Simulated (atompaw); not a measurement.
## What one change does to a pseudopotential (curium (Cm), PAW (atompaw))

curium (Cm), PAW, made with atompaw 4.2.0.5 (PBE, scalar-relativistic). Core [Xe] 4f14, reference 5d10 5f7 6s2 6p6 6d1.5 7s1.5 7p0. Waves: 6s (bound); 7s (bound); 6p (bound); 7p (bound, empty); 5d (bound); 6d (bound); 5f (bound); 5f channel at -0.1 Ry. Local part: bessel scheme, radius 2.90 bohr. Core correction: smooth core density matched at 2.30 bohr. Augmentation charge: sinc compensation charge, radius 2.25 bohr; PAW radius 2.90 bohr; waves and projectors: bloechl.

Change: local potential bessel scheme, radius 1.80 bohr.

Cutoffs: the cutoffs (Ry, on a coarse ladder) from which the occupation-weighted sum of valence levels, in a spherical-Bessel basis at the reference potential, stays within 10 and 1 mRy of its value at 400 Ry; they do not see the model core or the augmentation charge, which bear on the density cutoff.

Problem. What does the change do?

Solution. The potential gets neither clearly harder nor softer (45 Ry and 50 Ry → 40 Ry and 50 Ry); the d channel sets the loose cutoff, while the largest relative change is in s, which becomes softer; the range in which the s phases agree narrows (upper end 4.6 → 2.8); neither file shows a bound ghost.

| quantity | base | changed |
| --- | --- | --- |
| cutoff, loose | 45 Ry | 40 Ry |
| cutoff, tight | 50 Ry | 50 Ry |
| loose cutoff by channel (10 mRy a level) | s 15 Ry, p 15 Ry, d 35 Ry, f 25 Ry | s 12 Ry, p 15 Ry, d 35 Ry, f 25 Ry |
| bound ghosts | none | none |
| s: phases at 2.92 bohr within 0.05 rad from the reference energy up to (Ry; the scan ends near 5) | 4.6 | 2.8 |
| p: phases at 2.92 bohr within 0.05 rad from the reference energy up to (Ry; the scan ends near 5) | to the end of the scan | to the end of the scan |
| d: phases at 2.92 bohr within 0.05 rad from the reference energy up to (Ry; the scan ends near 5) | 1.7 | 1.9 |
| f: phases at 2.92 bohr within 0.05 rad from the reference energy up to (Ry; the scan ends near 5) | 1.5 | 1.5 |
| lowest overlap eigenvalue by channel | s 0.40, p 0.57, d 1.00, f 1.00 | s 0.42, p 0.62, d 1.00, f 1.00 |

 The cutoffs see the waves, projectors and local potential, not the compensation charge or the core.

Cost: two timed runs behind this took 23 s of wall time each, on one thread (processor not recorded).
